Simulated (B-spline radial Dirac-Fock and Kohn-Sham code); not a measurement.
In the model described below, an N4 (4d3/2) vacancy in seaborgium as Sg⁵⁺, 1s2 2s2 2p6 3s2 3p6 3d10 4s2 4p6 4d10 4f14 5s2 5p6 5d10 5f14 6s2 6p6 6d1 (predicted ground configuration), lives for 0.11 fs, which corresponds to a natural width of 5.90 eV. Out of 1000 such holes, about 2.1 decay by emitting a photon, 806 by a Coster-Kronig transition that moves the hole within the N shell, and the rest by ordinary Auger emission. The strongest X-ray line is N4-N6 at 551.6 eV, with 38 % of the radiative rate. The strongest electron group is N4-N7O4 near 267 eV, with 16 % of the non-radiative rate. The Coster-Kronig yields by final subshell (the deeper hole where both stay in the shell) are N5 0.001, N6 0.611, N7 0.193. Independent-particle models tend to overestimate Coster-Kronig rates.

Level of theory: one-electron (LDA, Dirac) transition rates at Dirac-Fock energies; a radial atomic solver.

Values without a named source are computed, but for edge energies of neutral atoms, which are taken from tables.
